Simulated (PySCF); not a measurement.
**How the electrostatic solvation energy scales with the dielectric constant**

System: CH6O2SeSi (SMILES C[Si](O)(O)[SeH]), singlet, at a GFN2-xTB geometry. Level: M062X/6-31G run with PySCF. Sums are taken with unrounded values, so a last digit can differ.

IEF-PCM at a fixed geometry gives E(solvent) - E(gas) = -11.59 kcal/mol in 2-propanol (ε = 19.264). Other solvents: dichloromethane (ε = 8.93), tetrahydrofuran (ε = 7.4257), n-hexane (ε = 1.8819).

Task: Estimate the other solvents by scaling with f(ε) = (ε - 1)/(2ε + 1) (Onsager, for a dipole).

Result: f = 0.4621 for 2-propanol; each estimate is -11.59 × f(ε)/0.4621.
| solvent | f(ε) | estimate (kcal/mol) | IEF-PCM run (kcal/mol) |
|---|---|---|---|
| dichloromethane | 0.4205 | -10.55 | -10.45 |
| tetrahydrofuran | 0.4054 | -10.17 | -10.04 |
| n-hexane | 0.1851 | -4.64 | -4.39 |
The scaling leaves out higher multipoles, the cavity's shape and the solute's polarisation. Cavity and dispersion terms are in neither column.
